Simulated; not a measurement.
Input (r2SCAN/def2-TZVPD):

Input:
```yaml
crystal:
  periodic: [false, false, false]
  atoms:
    - {symbol: I, position_ang: [-0.00000000, -0.00000000, -1.97439756]}
    - {symbol: B, position_ang: [0.00000000, 0.00000000, 0.00000000]}
    - {symbol: I, position_ang: [0.00000000, 0.00000000, 1.97439756]}
basis:
  gaussian:
    orbitals: def2-TZVPD
hamiltonian:
  xc: {name: r2SCAN}
total_charge: 1
output: {forces: true}
```

Output:

```
Functional definition: r2SCAN
integrals: 0.07 GiB planned
993 factors; their error is unknown
mean field: 0.53 GiB planned
mean field evaluation 1: about -16871.3667 eV, gradient 4.9e1 eV
mean field evaluation 2: about -16851.5812 eV, gradient 1.0e2 eV
mean field evaluation 4: about -16876.9559 eV, gradient 4.0e0 eV
mean field evaluation 8: about -16877.0058 eV, gradient 1.5e-1 eV
mean field evaluation 16: about -16876.9882 eV, gradient 8.8e-5 eV
mean field -16876.98815586 eV, -620.2178750945 hartree, gradient 6.7e-5 eV, S^2 0.000000; 0 other end points of the search recorded, 0 dependent functions left out
the calculation of the forces begins
reference -16876.98816553 eV, -620.2178754496 hartree; 27, 27 occupied and 128, 128 virtual orbitals, 993 factors
Total energy: -16876.98816553 eV, -620.2178754496 hartree
Atom 0 at    -0.000000    -0.000000    -1.974398 Å, force    -0.000000    -0.000000     0.121507 eV/Å
Atom 1 at     0.000000     0.000000     0.000000 Å, force    -0.000000     0.000000     0.000000 eV/Å
Atom 2 at     0.000000     0.000000     1.974398 Å, force     0.000000    -0.000000    -0.121507 eV/Å
Dipole moment:    -0.000000    -0.000000     0.000000 e Å
```
